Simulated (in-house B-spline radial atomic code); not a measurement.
Whole-atom quantities along the 5-electron series, configuration [He] 2s2 2p1. Breit and QED terms are first order and not part of the total energy; the density at the nucleus is averaged over the nuclear charge. Computed with an all-electron radial atomic-structure program (B-spline basis): Dirac-Hartree-Fock, average of the configuration, finite nuclei.

```
  ion   Z  E/Z² (Eh)  Σ<r²> (bohr²)  n(0)/Z³ (bohr⁻³)  Lamb diamagnetic shielding (ppm)  repulsion over attraction  Breit energy (eV)  self-energy (eV)  vacuum polarisation (eV)  Dirac less non-relativistic energy (Eh)
Hg75+  80    -1.4847       0.015749             3.968                           4745.64                  0.0098945             278.74            478.21                   -97.654                                  -887.27
Tl76+  81          ?              ?                 ?                                 ?                          ?                  ?                 ?                         ?                                        ?
Pb77+  82    -1.4942       0.014777            4.3086                           4928.96                  0.0096149             302.66            526.15                   -110.77                                  -991.25
Bi78+  83    -1.4991       0.014318            4.4923                           5023.29                  0.0094793             315.21            551.64                   -117.94                                 -1046.95
Po79+  84          ?              ?                 ?                                 ?                          ?                  ?                 ?                         ?                                        ?
At80+  85    -1.5092       0.013449            4.8999                           5217.79                   0.009216             341.53            605.86                   -133.62                                 -1166.32
```

(1) Fill in the row of Tl76+.

(2) Fill in the row of Po79+.

(3) With what power of Z does the column «self-energy (eV)» change over this range?

Results:

(1) E/Z² (Eh): -1.4894; Σ<r²> (bohr²): 0.015254; n(0)/Z³ (bohr⁻³): 4.136; Lamb diamagnetic shielding (ppm): 4836.45; repulsion over attraction: 0.0097532; Breit energy (eV): 290.51; self-energy (eV): 501.68; vacuum polarisation (eV): -104.02; Dirac less non-relativistic energy (Eh): -938.07.

(2) E/Z² (Eh): -1.5041; Σ<r²> (bohr²): 0.013876; n(0)/Z³ (bohr⁻³): 4.6778; Lamb diamagnetic shielding (ppm): 5119.46; repulsion over attraction: 0.0093465; Breit energy (eV): 328.15; self-energy (eV): 578.2; vacuum polarisation (eV): -125.52; Dirac less non-relativistic energy (Eh): -1105.21.

(3) A fit of the logarithm of its size against log Z from Z = 80 to 85 has slope 3.90. One-loop self-energy scales as Z⁴F(Zα), where F varies slowly.

Time and hardware: 12 timed runs behind this took 0.02 to 0.63 s of wall time each (median 0.12 s), on one thread (processor not recorded).
